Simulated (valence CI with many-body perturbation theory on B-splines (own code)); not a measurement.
Results of a calculation; reference values are marked as such.
# Mt4+ in three bases

Method: configuration interaction combined with many-body perturbation theory (CI+MBPT): five valence electrons over a frozen Dirac-Fock core [Rn] 5f14, a basis of 7 s, 7 p, 8 d, 6 f, 4 g, 1 h functions for each j, with the one-electron correlation potential Σ1, the two-electron term Σ2, the three-electron term Σ3, Breit, model QED; selected CI, second order for the rest, scaled by the run's own slope (own B-spline code, finite nucleus).

No measured levels were compared; by estimate terms of the open shell hold to 2 to 4 % of their energy, and close levels can change places; different configurations can be misplaced against each other by 1,000 to 8,000 cm⁻¹. Among the levels kept, up to 1700 cm⁻¹ of a level comes from second order outside the variational space, and about a tenth of that is noise between levels of different J, which matters for small intervals. Only levels of the ground parity were solved; by the run's estimate the other parity begins above the list, which can be wrong where configurations are misplaced.

The reference run has the lowest level (6d3/2^4 6d5/2) J=5/2 and an ionisation energy of 50.8546 eV. Its largest variational space holds 20000 state functions.

Levels are named by their leading jj configuration (3d3/2^4 stands for four electrons in 3d with j = 3/2), which in mixed levels can hold well under half, so a name can repeat and another be missing. Letters in brackets count levels of one name in rising energy.

Changed runs:
A. basis 6 s, 6 p, 5 d, 5 f, 1 g
B. basis 5 s, 5 p, 4 d, 4 f

Excitation energies of the reference run in cm⁻¹, and shifts in cm⁻¹:

```
                       Level  Reference        A        B
          (6d3/2^4 7s) J=1/2       8678     -217     -545
 (6d3/2^3 6d5/2^2) J=5/2 [a]      13698      +15     +436
 (6d3/2^3 6d5/2^2) J=3/2 [a]      19403     -180     -308
 (6d3/2^3 6d5/2^2) J=7/2 [a]      22614      +94    +1066
(6d3/2^3 6d5/2 7s) J=3/2 [a]      23996     -225     -103
 (6d3/2^3 6d5/2^2) J=5/2 [b]      25282     -7.7     +754
    (6d3/2^3 6d5/2^2) J=11/2      25816     +198    +1397
     (6d3/2^3 6d5/2^2) J=1/2      26724     -129     +146
     (6d3/2^3 6d5/2^2) J=9/2      27178     +137    +1361
(6d3/2^3 6d5/2 7s) J=5/2 [a]      29456     -387     -692
 (6d3/2^3 6d5/2^2) J=7/2 [b]      29954      -47         
    (6d3/2^3 6d5/2 7s) J=9/2      33419     -194      -11
      Ionisation energy (eV)    50.8546  -0.0728  -0.1542
```

A blank means that the level has no clear partner in that run.

Timing: 3 timed runs behind this needed 1.9 to 4.4 min of wall time each, on one thread of Arm Neoverse V2. The hosts were shared, so the times are rough.
